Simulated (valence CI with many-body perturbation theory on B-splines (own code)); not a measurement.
Results of a calculation; reference values are marked as such.
## Hyperfine factors and g values of Ra74+

Method: relativistic CI+MBPT: four valence electrons over a frozen Dirac-Fock core [Ne], radial functions for each j: 11 s, 11 p, 10 d, 8 f, 5 g, 2 h, with the one-electron correlation potential Σ1, the two-electron term Σ2, the three-electron term Σ3, Breit, model QED; selected CI, second order for the rest, scaled by the run's own slope (own B-spline code, finite nucleus).

No measured spectrum was set against this ion. As an estimate, large intervals hold to a few tenths of a per cent, small ones and those within an open d or f shell to about a per cent. Among the levels kept, up to 590 cm⁻¹ of a level comes from second order outside the variational space, and about a tenth of that is noise between levels of different J, which matters for small intervals.

A/g_I is the dipole constant over the nuclear g factor μ/I (μ in nuclear magnetons, uniformly magnetised nucleus), B/Q the quadrupole constant per barn. Both hold the static response of the core; the bare values leave it out. Large factors of s and p1/2 electrons are usually good to 5 to 10 %; those of open d and f shells near neutrality can be off by tens of per cent, and small factors of p3/2, d and f electrons come from cancelling terms and can be off by a factor of two or in sign, in half-filled shells by more. B is blank for J = 1/2, where it vanishes, and for nearly pure S terms. Energies count from the lowest level. Levels with J = 0 are left out.

Levels are named by their leading jj configuration (3d3/2^4 stands for four electrons in 3d with j = 3/2), which in mixed levels can hold well under half, so a name can repeat and another be missing. Letters in brackets count levels of one name in rising energy.

| Level | E (eV) | g | A/g_I (MHz) | A/g_I bare | B/Q (MHz/b) | B/Q bare |
| --- | --- | --- | --- | --- | --- | --- |
| (3s^2 3p1/2 3p3/2) J=1 | 821.4 | 1.483 | -717000 | -700000 | 417000 | 412000 |
| (3s^2 3p1/2 3p3/2) J=2 | 832.5 | 1.150 | 1510000 | 1490000 | 797000 | 788000 |
| (3s 3p1/2^2 3p3/2) J=2 | 1047.8 | 1.493 | 3690000 | 3630000 | 795000 | 786000 |
| (3s 3p1/2^2 3p3/2) J=1 | 1078.8 | 1.044 | -2510000 | -2450000 | 382000 | 378000 |
| (3s^2 3p1/2 3d3/2) J=2 | 1095.6 | 0.749 | 1400000 | 1380000 | 172000 | 176000 |
| (3s^2 3p1/2 3d3/2) J=1 | 1155.6 | 0.892 | -1420000 | -1390000 | 157000 | 157000 |
| (3s^2 3p1/2 3d5/2) J=2 | 1301.9 | 1.274 | -654000 | -637000 | 129000 | 131000 |
| (3s^2 3p1/2 3d5/2) J=3 | 1304.4 | 1.094 | 877000 | 868000 | 140000 | 144000 |
| (3s 3p1/2^2 3d3/2) J=1 | 1327.7 | 0.456 | -3190000 | -3120000 | 73400 | 75200 |
| (3s 3p1/2^2 3d3/2) J=2 | 1337.3 | 1.102 | 3600000 | 3540000 | 143000 | 147000 |
| (3s 3p1/2^2 3d5/2) J=3 | 1528.2 | 1.327 | 2370000 | 2340000 | 136000 | 139000 |
| (3s 3p1/2^2 3d5/2) J=2 | 1545.9 | 1.031 | -2190000 | -2140000 | 110000 | 113000 |
| (3s^2 3p3/2^2) J=2 | 1663.5 | 1.309 | 404000 | 402000 | 36000 | 35600 |
| (3s 3p1/2 3p3/2^2) J=2 [a] | 1855.3 | 1.521 | 2220000 | 2190000 | 101000 | 100000 |
| (3s 3p1/2 3p3/2^2) J=3 | 1879.7 | 1.304 | 3250000 | 3200000 | 33900 | 33700 |
| (3s 3p1/2 3p3/2^2) J=2 [b] | 1908.6 | 1.089 | 435000 | 434000 | -19600 | -19100 |
| (3s 3p1/2 3p3/2^2) J=1 [a] | 1911.2 | 1.253 | 2200000 | 2170000 | -543000 | -537000 |
| (3s 3p1/2 3p3/2^2) J=1 [b] | 1927.1 | 1.322 | 2760000 | 2720000 | 469000 | 464000 |
| (3s^2 3p3/2 3d3/2) J=3 | 1963.8 | 1.066 | 410000 | 410000 | 935000 | 930000 |
| (3s^2 3p3/2 3d3/2) J=1 | 1974.1 | 1.116 | 532000 | 530000 | -420000 | -417000 |
| (3s^2 3p3/2 3d3/2) J=2 | 1975.1 | 1.051 | -72500 | -63000 | -49800 | -49200 |
| (3s 3p1/2 3p3/2 3d3/2) J=2 [a] | 2113.8 | 1.118 | 875000 | 867000 | -43000 | -42500 |
| (3s^2 3p3/2 3d5/2) J=4 | 2115.2 | 1.231 | 203000 | 205000 | 1010000 | 1000000 |
| (3s 3p1/2 3p3/2 3d3/2) J=1 [a] | 2123.4 | 1.103 | 1240000 | 1220000 | -377000 | -375000 |
| (3s^2 3p3/2 3d5/2) J=2 | 2128.5 | 1.209 | 126000 | 130000 | -540000 | -533000 |
| (3s 3p1/2 3p3/2 3d3/2) J=3 [a] | 2130.7 | 1.112 | 2090000 | 2060000 | 315000 | 313000 |
| (3p1/2^2 3p3/2^2) J=2 | 2144.7 | 1.222 | 1440000 | 1420000 | -50800 | -51300 |
| (3s 3p1/2 3p3/2 3d3/2) J=4 | 2152.6 | 1.133 | 2550000 | 2510000 | 867000 | 862000 |
| (3s^2 3p3/2 3d5/2) J=3 | 2153.6 | 1.205 | 219000 | 221000 | -60400 | -56800 |
| (3s^2 3p3/2 3d5/2) J=1 | 2167.4 | 1.069 | -74200 | -66000 | 135000 | 135000 |
| (3s 3p1/2 3p3/2 3d3/2) J=2 [b] | 2168.9 | 0.906 | 1670000 | 1650000 | -292000 | -288000 |
| (3s 3p1/2 3p3/2 3d3/2) J=3 [b] | 2179.2 | 1.196 | 2020000 | 1990000 | 695000 | 689000 |
| (3s 3p1/2 3p3/2 3d3/2) J=1 [b] | 2184.9 | 1.589 | 5290000 | 5200000 | 292000 | 289000 |
| (3s 3p1/2 3p3/2 3d3/2) J=3 [c] | 2189.3 | 0.978 | 517000 | 516000 | 694000 | 690000 |

A run of the calculation behind this took 1.8 min of wall time on one thread of Arm Neoverse V2. The host was shared with other jobs, which can slow a run.
